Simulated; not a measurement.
Results of a calculation; reference values are marked as such.
Task: These are the eigenvalues of the occupied orbitals of an atom or ion with whole-number occupations (hartree). Code: a radial shooting solver on a logarithmic mesh with Libxc functionals. Model: scalar-relativistic Kohn-Sham, PBE, spin-unpolarised, spherical densities, finite nucleus; Fermi nuclear charge, rms radius of each element as measured or else 0.836 A^(1/3) + 0.57 fm.

orbital  eigenvalue
1s        -5941.219
2s        -1173.745
2p        -920.3095
3s        -309.5892
3p        -241.2220
3d        -193.7946
4s        -85.95056
4p        -63.75467
4d        -45.67716
4f        -28.00025
5s        -21.70402
5p        -14.47599
5d         -8.12627
6s         -4.53907
6p         -2.79008
5f         -2.32465
6d         -1.40027

Which element is it, and in what charge state? The configuration may be excited.

Result: Z = 105, dubnium, charge +4: Db4+ in [Rn] 5f14 6d1. The list shows which subshells hold electrons but not how many an open one holds; the 1s level, -5941.2 hartree, gives Z - s = 109.0 by -(Z - s)^2/2, which with screening and relativity narrows Z to a few neighbours, and the depths of the outer levels then fix element, charge and occupations together.

The calculation behind this took 0.24 s (wall time) on one thread (processor not recorded).
